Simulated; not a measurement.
Species: Bk I. Configuration: [Hg] 5f10 6p5 7s2 (not the ground configuration).

All-electron calculation, scalar-relativistic Kohn-Sham, r2SCAN, spin-polarised, spherical densities, finite nucleus; open shells are filled with parallel spins first (spin-orbit coupling, left out, can overturn this in heavy ions); meta-GGA in the generalised Kohn-Sham scheme; Fermi nuclear charge, rms radius 5.82 fm (estimated from 0.836 A^(1/3) + 0.57 fm). Program: a radial shooting solver on a logarithmic mesh with Libxc functionals.

Energy parts (eV):
total: -872159.09
kinetic: 1048954.10
electron-nucleus: -2229391.92
Hartree: 322436.48
exchange-correlation: -14157.74

Orbitals (lengths in bohr, moments of r in powers of bohr; <r^-3> diverges for s and p1/2; r(90%) holds 90 % of the orbital's charge):
orbital  occ.  eigenvalue (eV)      <r>  r(90%)  <r^-3>
1s up       1        -132200.6  0.01260  0.0235       -
1s down     1        -132200.5  0.01260  0.0235       -
2s up       1        -25269.88  0.05283  0.0828       -
2s down     1        -25269.87  0.05283  0.0828       -
2p up       3        -20586.44  0.04999  0.0819   59730
2p down     3        -20586.40  0.04999  0.0819   59730
3s up       1        -6502.057   0.1364   0.201       -
3s down     1        -6501.362   0.1364   0.201       -
3p up       3        -5214.020   0.1419   0.212   14820
3p down     3        -5213.282   0.1419   0.212   14830
3d up       5        -4181.845   0.1295   0.200    1560
3d down     5        -4181.273   0.1295   0.200    1561
4s up       1        -1713.993   0.2937   0.419       -
4s down     1        -1713.630   0.2938   0.420       -
4p up       3        -1292.811   0.3184   0.459    4012
4p down     3        -1292.571   0.3184   0.459    4009
4d up       5        -897.9018   0.3296   0.486   389.5
4d down     5        -897.6028   0.3296   0.486   389.3
4f up       7        -491.7222   0.3216   0.495   88.77
4f down     7        -491.1166   0.3215   0.494   88.74
5s up       1        -388.6984   0.6041   0.851       -
5s down     1        -386.6951   0.6028   0.849       -
5p up       3        -256.3276   0.6822   0.969   986.2
5p down     3        -253.6284   0.6804   0.966   994.8
5d up       5        -123.6920   0.7927    1.15   79.90
5d down     5        -120.4087   0.7902    1.15   80.75
6s up       1         -56.5473    1.337    1.90       -
6s down     1         -52.8478    1.345    1.92       -
6p up       3         -25.5492    1.679    2.43   149.8
6p down     2         -22.6303    1.716    2.50   141.4
7s up       1          -4.2015    3.963    5.85       -
5f up       7          -4.1314    1.252    2.05   8.614
7s down     1          -3.9678    4.121    6.08       -
5f down     3          -0.8250    1.338    2.25   8.245

The highest occupied level is 5f down at -0.825 eV. The density falls to 0.001 e/bohr^3 at r = 5.18 bohr.

Time and hardware: the run behind this needed 0.51 s of wall time on one thread (processor not recorded).
